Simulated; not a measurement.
```yaml
crystal:
  periodic: [false, false, false]
  atoms:
    - {symbol: C, position_ang: [-2.110960, -0.781849, 0.728095]}
    - {symbol: Hf, position_ang: [0.027911, 0.401543, 0.242441]}
    - {symbol: C, position_ang: [1.901556, -1.134399, 0.826573]}
    - {symbol: C, position_ang: [0.127349, 0.820229, -2.212211]}
    - {symbol: O, position_ang: [0.162925, 2.234284, 1.340931]}
    - {symbol: H, position_ang: [-2.501508, -0.652332, 1.883975]}
    - {symbol: H, position_ang: [-1.981290, -1.987849, 0.520711]}
    - {symbol: H, position_ang: [-3.014584, -0.387713, -0.006712]}
    - {symbol: H, position_ang: [2.058204, -1.965658, -0.067106]}
    - {symbol: H, position_ang: [2.977036, -0.565109, 0.984486]}
    - {symbol: H, position_ang: [1.666718, -1.758896, 1.859074]}
    - {symbol: H, position_ang: [1.286402, 0.959238, -2.597694]}
    - {symbol: H, position_ang: [-0.495075, 1.815282, -2.570402]}
    - {symbol: H, position_ang: [-0.340543, -0.140497, -2.822463]}
    - {symbol: H, position_ang: [0.235857, 3.143716, 1.890314]}
basis:
  gaussian: {orbitals: def2-TZVPP}
magnetization: {spin_polarized: true, initial_magnetization: 2}
hamiltonian: {xc: {name: wPBEh}}
accuracy: high
multiplicity: 3
```

```sh
$ dft run in.yaml --threads 4 --pin off --events-out ev --progress --plain --max-ram 11315MiB
```

Output, abridged:

```
Error: YAML parse error: error: line 24 column 1: unknown field `multiplicity`, expected one of crystal, accuracy, basis, kpoints, hamiltonian, magnetization, projection, total_charge, correlation, batch, efield, external_charges, scf, relax, neb, saddle, md, ramp, phonons, dielectric, real_time, elastic, magnetic_configurations, gw, evaluate, workflow, output, checkpoint, execution
  --> <input>:24:1
   |
22 | hamiltonian: {xc: {name: wPBEh}}
23 | accuracy: high
24 | multiplicity: 3
   | ^ unknown field `multiplicity`, expected one of crystal, accuracy, basis, kpoints, hamiltonian, magnetization, projection, total_charge, correlation, batch, efield, external_charges, scf, relax, neb, saddle, md, ramp, phonons, dielectric, real_time, elastic, magnetic_configurations, gw, evaluate, workflow, output, checkpoint, execution
```

**Question.** What is wrong with this run?

**Answer.** The input holds a key that doesn't belong there. The input was rejected before any iteration.
